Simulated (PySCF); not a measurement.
The aim was a calculation of C$_{4}$H$_{4}$N$_{2}$, triplet, geometry from GFN2-xTB (a higher spin typed on purpose: for a closed-shell molecule this is an excited state) with PBE0/6-31G (PySCF).

The PySCF input:
```python
from pyscf import gto, scf, dft

mol = gto.Mole()
mol.atom = '''
    C    -1.373185    0.082163   -0.001006
    C    -0.721406   -1.137429   -0.012564
    N     0.654013   -1.174912   -0.011100
    C     1.359368   -0.081336    0.000995
    N     0.789428    1.088545    0.012157
    C    -0.580649    1.215336    0.011611
    H    -2.449938    0.146589   -0.001794
    H    -1.226787   -2.086228   -0.022915
    H     2.437167   -0.145825    0.001785
    H    -0.969304    2.217628    0.021307
'''
mol.basis = '6-31g'
mol.charge = 0
mol.spin = 2
mol.verbose = 4
mol.build()

mf = dft.UKS(mol)
mf = mf.define_xc_('0.25*HF + 0.75*PBE, PBE', xctype='GGA')
mf.kernel()
```

Output, abridged:

```
PySCF version 2.14.0

[INPUT] verbose = 4
[INPUT] num. atoms = 10
[INPUT] num. electrons = 42
[INPUT] charge = 0
[INPUT] spin (= nelec alpha-beta = 2S) = 2
[INPUT] symmetry False subgroup None
[INPUT] Mole.unit = angstrom
[INPUT] Symbol           X                Y                Z      unit          X                Y                Z       unit  Magmom
[INPUT]  1 C     -1.373185000000   0.082163000000  -0.001006000000 AA   -2.594943568361   0.155265567573  -0.001901064481 Bohr   0.0
[INPUT]  2 C     -0.721406000000  -1.137429000000  -0.012564000000 AA   -1.363259764618  -2.149429296138  -0.023742519029 Bohr   0.0
[INPUT]  3 N      0.654013000000  -1.174912000000  -0.011100000000 AA    1.235905451905  -2.220261900465  -0.020975959983 Bohr   0.0
[INPUT]  4 C      1.359368000000  -0.081336000000   0.000995000000 AA    2.568833222498  -0.153702764068   0.001880277494 Bohr   0.0
[INPUT]  5 N      0.789428000000   1.088545000000   0.012157000000 AA    1.491802715063   2.057051924265   0.022973400496 Bohr   0.0
[INPUT]  6 C     -0.580649000000   1.215336000000   0.011611000000 AA   -1.097267584503   2.296652189324   0.021941610032 Bohr   0.0
[INPUT]  7 H     -2.449938000000   0.146589000000  -0.001794000000 AA   -4.629711842165   0.277013062874  -0.003390168667 Bohr   0.0
[INPUT]  8 H     -1.226787000000  -2.086228000000  -0.022915000000 AA   -2.318291443177  -3.942399553399  -0.043303074144 Bohr   0.0
[INPUT]  9 H      2.437167000000  -0.145825000000   0.001785000000 AA    4.605578149828  -0.275569312115   0.003373161132 Bohr   0.0
[INPUT] 10 H     -0.969304000000   2.217628000000   0.021307000000 AA   -1.831719091445   4.190709566167   0.040264394536 Bohr   0.0

nuclear repulsion = 209.257958289471
number of shells = 38
number of NR pGTOs = 148
number of NR cGTOs = 62
basis = 6-31g
ecp = {}

******** <class 'pyscf.dft.uks.UKS'> ********
method = UKS
initial guess = minao
damping factor = 0
level_shift factor = 0
DIIS = <class 'pyscf.scf.diis.CDIIS'>
diis_start_cycle = 1
diis_space = 8
diis_damp = 0
SCF conv_tol = 1e-09
SCF conv_tol_grad = None
SCF max_cycles = 50
direct_scf = True
direct_scf_tol = 1e-13
number electrons alpha = 22  beta = 20
XC library pyscf.dft.libxc version 7.1.2
    S. Lehtola, C. Steigemann, M. J. T. Oliveira, and M. A. L. Marques,  SoftwareX 7, 1–5 (2018)
XC functionals = LDA,VWN
    P. A. M. Dirac,  Math. Proc. Cambridge Philos. Soc. 26, 376 (1930)
    F. Bloch,  Z. Phys. 57, 545 (1929)
    S. H. Vosko, L. Wilk, and M. Nusair,  Can. J. Phys. 58, 1200 (1980)
radial grids:
    Treutler-Ahlrichs [JCP 102, 346 (1995); DOI:10.1063/1.469408] (M4) radial grids

becke partition: Becke, JCP 88, 2547 (1988); DOI:10.1063/1.454033
pruning grids: <function nwchem_prune>
grids dens level: 3
symmetrized grids: False
atomic radii adjust function: <function treutler_atomic_radii_adjust>
small_rho_cutoff = 0
Set gradient conv threshold to 3.16228e-05
tot grids = 123512
init E= -256.043706330377

cycle= 1 E= -254.991409650218  delta_E= 1.05  |g|= 0.248  |ddm|=  2.6

cycle= 2 E= -254.626641118604  delta_E= 0.365  |g|= 0.807  |ddm|= 1.77

cycle= 3 E= -255.015825949897  delta_E= -0.389  |g|= 0.121  |ddm|= 1.68

cycle= 4 E= -255.023217253545  delta_E= -0.00739  |g|= 0.0436  |ddm|= 0.164

cycle= 5 E= -255.024047479239  delta_E= -0.00083  |g|= 0.0193  |ddm|= 0.0799

cycle= 6 E= -255.02423076792  delta_E= -0.000183  |g|= 0.00529  |ddm|= 0.0253

cycle= 7 E= -255.024227563939  delta_E= 3.2e-06  |g|= 0.00627  |ddm|= 0.0127

cycle= 8 E= -255.024240220097  delta_E= -1.27e-05  |g|= 0.00403  |ddm|= 0.0122

cycle= 9 E= -255.024248561646  delta_E= -8.34e-06  |g|= 0.0011  |ddm|= 0.00564

cycle= 10 E= -255.024249252034  delta_E= -6.9e-07  |g|= 8.72e-05  |ddm|= 0.0013

cycle= 11 E= -255.024249257196  delta_E= -5.16e-09  |g|= 2.81e-05  |ddm|= 0.000177

cycle= 12 E= -255.024249256964  delta_E= 2.31e-10  |g|= 3.8e-05  |ddm|= 0.000135

cycle= 13 E= -255.024249257747  delta_E= -7.82e-10  |g|= 1.38e-05  |ddm|= 0.000104

Extra cycle  E= -255.024249256843  delta_E= 9.03e-10  |g|= 4.05e-05  |ddm|= 0.000101
converged SCF energy = -255.024249256843  <S^2> = 2.0034229  2S+1 = 3.0022811
```

Question: Diagnose this run.

Answer: The hybrid was given through define_xc_ with an HF term. The run ends without an error, but the exact-exchange term is dropped: -255.02425 Eh against -263.79825 Eh for the correct input. Mend: mf.xc = 'pbe0'.
```diff
 mf = dft.UKS(mol)
-mf = mf.define_xc_('0.25*HF + 0.75*PBE, PBE', xctype='GGA')
+mf.xc = 'pbe0'
 mf.kernel()
```
